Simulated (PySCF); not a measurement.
## How methods differ on the ionisation energy of Ac(84+)

Ac(84+) [He] 2s2 2p1 [2p1/2^1, M_J = 1/2] → Ac(85+) [He] 2s2, as a difference of total energies. Computed with PySCF 2.14 in an uncontracted even-tempered set (16 s from 82 bohr⁻², ratio 2.4; 13 p from 110 bohr⁻², ratio 2.4; 5 d from 340 bohr⁻², ratio 2.6; 4 f from 510 bohr⁻², ratio 2.6), with the two-component X2C-1e Hamiltonian. Correlated levels: nothing frozen; the 22 highest virtual spinors dropped. "Screened" scales the spin-orbit matrix elements by Boettger's factors to mimic the two-electron term; Breit and QED terms are absent.

```csv
method,ionisation energy (eV)
GHF (spin-free),26620.2
GMP2 (spin-free),26620.4
GHF (screened spin-orbit),29197.4
GMP2 (screened spin-orbit),29194.4
```

Problem. How much does correlation contribute at GMP2 (screened spin-orbit)?

Solution. 29194.4 − (29197.4) = -3.0 eV, measured against GHF (screened spin-orbit).

For this ion Breit and QED terms and the two-electron picture change, all absent here, outweigh the correlation shift from GHF to GMP2.

The spin-free rows lack the spin-orbit shift.

For comparison: 29160 ± 200 eV (theoretical estimate listed by NIST; NIST Atomic Spectra Database, ionization energies).
